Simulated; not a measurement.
Question: The table gives one normalised radial function P(r) = r R(r) of Cf2+ in [Rn] 5f10 (r in bohr). All-electron calculation, scalar-relativistic Kohn-Sham, PBEsol, spin-polarised, spherical densities, finite nucleus; open shells are filled with parallel spins first (spin-orbit coupling, left out, can overturn this in heavy ions); Fermi nuclear charge, rms radius 5.84 fm (estimated from 0.836 A^(1/3) + 0.57 fm). Program: a radial shooting solver on a logarithmic mesh with Libxc functionals.

r	P
0.0006029	0.0613
0.0009665	0.0818
0.00155	0.1056
0.002484	0.1293
0.003983	0.1440
0.006385	0.1326
0.01024	0.0704
0.01641	-0.0551
0.02631	-0.1910
0.04252	-0.1655
0.06817	0.1328
0.1093	0.2755
0.1752	-0.2317
0.2809	-0.2455
0.4503	0.5690
0.722	-0.1384
1.157	-1.0630
1.856	-0.5652
2.975	-0.0799
4.808	-0.0020
7.708	0.0000

Which n and l does it have? It may be an empty orbital.

Answer: n = 6, l = 0: the number of nodes gives n - l - 1 = 5, the rise at small r (about r^(l+1), flatter next to the nucleus through relativity) gives l, and the extent must fit the shell. The curve is that of 6s up; the table hardly tells the two spins apart. 6s up: eigenvalue -71.442 eV, 5 radial nodes at r = 0.0137, 0.0571, 0.147, 0.322, 0.689 bohr, <r> = 1.30 bohr, 90 % of the charge inside 1.85 bohr.

Timing: the run behind this took 0.33 s of wall time on one thread (processor not recorded).
